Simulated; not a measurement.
C₇H₈, charge +1, doublet, at a GFN2-xTB geometry (a state made from the parent by changing its charge; the spin is typed, not shown lowest). Base run: the program with BLYP/STO-3G.

Geometry (Å):
```xyz
15

C      1.1749    -0.4777     0.6435
C      0.7881     0.8138     0.8597
C     -0.2727     1.1409    -0.1648
C     -1.3258     0.2494     0.4501
C     -0.9390    -1.0422     0.2338
C      0.3676    -0.9973    -0.5229
C      0.1873     0.2832    -1.3565
H      1.8823    -1.0603     1.2077
H      1.1204     1.4837     1.6337
H     -0.5204     2.1831    -0.3227
H     -2.1860     0.6008     0.9930
H     -1.4242    -1.9432     0.5670
H      0.7040    -1.9054    -1.0073
H     -0.5738     0.1845    -2.1282
H      1.1162     0.6358    -1.8007
```
Charge +1, spin multiplicity 2.
Orbitals are unrestricted.
All else is at the program's defaults.

Each row names what was changed in the base input (with any setting that the change needs).

| change | basis functions | E (Eh) | core-seconds (rough) |
|---|---|---|---|
| base | 43 | -267.76976 | 3 |
| basis = 3-21G | 79 | [?] | 4 |
| basis = pcseg-0 | 79 | -270.37708 | 4 |
| basis = 6-31G* | 121 | -271.04786 | 7 |
| basis = pcseg-1 | 138 | [?] | 7 |
| basis = pc-1 | 138 | [?] | 8 |
| basis = 6-31G** | 145 | -271.05985 | 8 |
| basis = 6-311G** | 174 | -271.11519 | 9 |
| basis = 6-311++G** | 210 | -271.11611 | 20 |
| basis = aug-cc-pVDZ | 233 | -271.06932 | 20 |
| basis = 6-311+G(2d,p) | 237 | -271.12211 | 20 |
| basis = cc-pVTZ | [?] | [?] | 20 |
| basis = def2-TZVPP | 329 | -271.14819 | 20 |

Q: Fill in the missing entries.

A: 
- basis = 3-21G, E (Eh): -269.56701
- basis = pcseg-1, E (Eh): -270.99516
- basis = pc-1, E (Eh): -271.00066
- basis = cc-pVTZ, basis functions: 322
- basis = cc-pVTZ, E (Eh): -271.14065

Totals compare only among sets that treat the same electrons; sets with core potentials leave the core out.
